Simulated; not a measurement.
Reaction (formal exchange of groups at the Si–Cl bond): `Cl[Si](Cl)(Cl)I` + CH₄ → `C[Si](Cl)(Cl)I` + HCl

Calculated with an electronic-structure code (gas phase, PBE0-D4/def2-TZVP geometries, no zero-point term in ΔE). CBS: MP2 limit from def2 TZ/QZ plus the TZ coupled-cluster correction, frozen cores. This one scheme is used for every species. DFT in def2-TZVPP. B3LYP here is the variant with VWN-RPA as its local correlation; programs differ in this. Elements past krypton have def2 core potentials. For I outer-core shells are correlated without core-valence functions, which leaves a few kJ/mol of doubt a bond.

(1) Is it downhill or uphill in electronic energy at CCSD(T)/CBS, and by how much? (Estimate.)

(2) What do these levels give: revPBE-D4, BLYP-D4, r2SCAN-D4, PBE0-D4, BHLYP-D4, ωB97M-V, B3LYP, CAM-B3LYP, LC-ωPBE, SCS-MP2/def2-TZVPP, CCSD(T)/def2-TZVPP, MP2/CBS(def2)? (Best estimate.)

(3) What do rigid-rotor, harmonic-oscillator terms from PBE0-D4/def2-TZVP frequencies (298.15 K, 1 bar) make of the CCSD(T)/CBS value? (An estimate is asked.)

Largest T1 diagnostic among the species: 0.009.

## Answers

(1) The program gave: Uphill: ΔE = +77.3 kJ/mol.

(2) The program gave: revPBE-D4 80.0, BLYP-D4 81.9, r2SCAN-D4 81.1, PBE0-D4 78.0, BHLYP-D4 81.9, ωB97M-V 78.4, B3LYP 80.1, CAM-B3LYP 77.8, LC-ωPBE 75.3, SCS-MP2/def2-TZVPP 78.1, CCSD(T)/def2-TZVPP 72.9, MP2/CBS(def2) 83.2 kJ/mol.

(3) Computed: ΔZPE = -7.0 kJ/mol, ΔH = +70.6 kJ/mol, ΔS = 16 J/(mol·K), ΔG = +66.0 kJ/mol.

Leaving LDA and LC-ωPBE aside and taking each functional with its dispersion term where it has one, the values, not all of them listed here, spread over 6.5 kJ/mol, from ωB97X-V to B97M-V. LDA lies −5.0 kJ/mol from PBE without D4.

Wall times of runs on species here (2 to 8 atoms): revPBE-D4/def2-TZVPP single point (4 runs), 0.2 to 1.6 s each; BHLYP-D4/def2-TZVPP single point (4 runs), 0.25 to 2.9 s each; wB97X-V/def2-TZVPP single point (4 runs), 0.6 to 5.5 s each; PBE0-D4/def2-TZVP vibrational analysis (4 runs), 1.5 to 96 s each. They ran on 2 to 4 threads of AMD EPYC 9R45 or Intel Xeon Platinum 8581C (where recorded). Some hosts were shared, so the times are rough. The program was a development build.
